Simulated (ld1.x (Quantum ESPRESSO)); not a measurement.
Po: RRKJ pseudisation with PBEsol, scalar-relativistic reference atom.

ld1.x (Quantum ESPRESSO) 7.5 input, shortened:

```
&input
   title='Po', zed=84., rel=1, dft='PBESOL', iswitch=3,
   config='[Xe] 4f14 5d10 6s2 6p4 6d-2'
 /
 &inputp
   pseudotype=2, tm=.false., rho0=0.001, lloc=0,
   nlcc=.true.
 /
3
6P  2  1   4.00   0.00  1.65  1.65  0.0
6D  3  2  -2.00   0.05  1.75  1.75  0.0
6S  1  0   2.00   0.00  1.00  1.00  0.0
 &test
   configts(1)='6s2 6p4'
 /
```

All-electron outer shells of the reference configuration (PBEsol, scalar-relativistic, ld1.x):

```csv
shell,level (eV),outermost node (bohr),outermost maximum (bohr)
5p,-106.14,0.47,0.83
5d,-33.20,0.50,0.99
6s,-16.97,0.96,1.79
6p,-5.65,1.11,2.30
```

(1) Does this generation succeed?

## Answers

(1) No. ld1.x (Quantum ESPRESSO) 7.5 stopped with "compute_chi: n is too large": near the origin the numerical χ = (ε − T − V_loc)φ did not join its small-r series within 0.05 bohr.

The run behind this lasted 0.3 s of wall time on one thread (processor not recorded).
